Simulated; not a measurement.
A set of 12 reactions (isomerisation), with CCSD(T)/CBS values in kJ/mol:

```csv
reaction,ΔE
`C#C[Si](C)(C)Cl` → `C=C=C([SiH3])CCl`,267.5
`BC1=CC1F` → `FC1=CCB1`,-107.9
`C[SiH]([SiH3])[SeH]` → `[SiH3]C[Se][SiH3]`,58.3
`[OH][SnH2][SiH2]Cl` → `[SiH3][O][SnH2][Cl]`,-92.8
`O[Si]([SiH3])([SiH3])S` → `O[SiH2]S[SiH2][SiH3]`,-65.2
`[SiH3]C1(S)CO1` → `COC([SiH3])=S`,-49.9
`[GeH3][CH]1N=CO1` → `[OH][GeH2][C]1=CN1`,74.3
`C[SiH](F)C=N` → `N/C(F)=C/[SiH3]`,209.6
`[F][Al]1[NH]C[S]1` → `N=[CH][Al]([F])[SH]`,85.2
`O[SiH2][SnH2][SiH3]` → `O[SiH2][SiH2][SnH3]`,20.5
`C=CCC#N` → `C=CN1C=C1`,340.5
`BOCCC` → `CCCBO`,-79.7
```

Isolated molecules relaxed with PBE0-D4/def2-TZVP; ΔE leaves out vibrations. CCSD(T)/CBS is the MP2 limit (def2-TZVPP, def2-QZVPP) plus CCSD(T) − MP2 in def2-TZVPP, frozen cores. DFT in def2-TZVPP. B3LYP here is the variant with VWN-RPA as its local correlation; programs differ in this. Elements past krypton have def2 core potentials. For Ge, Se, Sn outer-core shells are correlated without core-valence functions, which leaves a few kJ/mol of doubt a bond. Scalar relativity is left out up to krypton. Each species was taken in one conformer, which may not be the lowest.

Q: Give the mean, mean absolute and largest difference (level minus CCSD(T)/CBS, kJ/mol) for: ωB97X-V, PBE, r2SCAN, B3LYP, HF/def2-TZVPP, MP2/def2-TZVPP, CCSD/def2-TZVPP, CCSD(T)/def2-TZVPP, HF/def2-QZVPP, MP2/def2-QZVPP, SCS-MP2/def2-QZVPP, HF/CBS(def2), MP2/CBS(def2), CCSD/CBS(def2). (Estimate.)

A: the program gave:
| level | mean | mean absolute | largest |
| --- | --- | --- | --- |
| ωB97X-V | 0.7 | 7.5 | 18.8 |
| PBE | -2.2 | 14.8 | -36.2 |
| r2SCAN | -1.0 | 8.8 | -23.1 |
| B3LYP | -2.2 | 9.3 | -24.4 |
| HF/def2-TZVPP | 0.4 | 14.0 | 45.8 |
| MP2/def2-TZVPP | 1.6 | 5.6 | 13.0 |
| CCSD/def2-TZVPP | 0.9 | 3.9 | 15.8 |
| CCSD(T)/def2-TZVPP | -0.3 | 3.6 | 9.0 |
| HF/def2-QZVPP | 0.1 | 13.9 | 44.0 |
| MP2/def2-QZVPP | 1.7 | 6.2 | 16.5 |
| SCS-MP2/def2-QZVPP | 1.0 | 6.1 | 13.1 |
| HF/CBS(def2) | 0.1 | 13.9 | 43.7 |
| MP2/CBS(def2) | 1.9 | 6.7 | 19.0 |
| CCSD/CBS(def2) | 1.3 | 2.1 | 6.8 |

The largest T1 diagnostic in the set is 0.017, for `COC([SiH3])=S` (customary mark 0.02).

CCSD(T)/CBS is a level of theory with its own doubt, and the functionals carry their triple-zeta basis error, so these figures describe this set and don't rank the functionals.

Wall times of runs on species here (8 to 14 atoms): PBE0-D4/def2-TZVPP single point (24 runs), 1.2 to 6.5 s each on 2 to 4 threads, plus one NVIDIA H100 GPU for 2 of the runs; MP2/def2-QZVPP single point (24 runs), 3.7 to 39 s each on 2 to 4 threads, plus one NVIDIA H100 GPU for 2 of the runs; PBE0-D4/def2-TZVP relaxation (24 runs), 12 to 79 s each on 2 to 4 threads, plus one NVIDIA H100 GPU for 2 of the runs; CCSD(T)/def2-TZVPP single point (24 runs), 4.5 s to 16 min each on 2 to 4 threads, plus one NVIDIA H100 GPU for 2 of the runs. They ran on various AMD EPYC, Arm Neoverse and Intel Xeon processors (where recorded). Some hosts and some GPUs were shared, so the times are rough. The program was a development build.
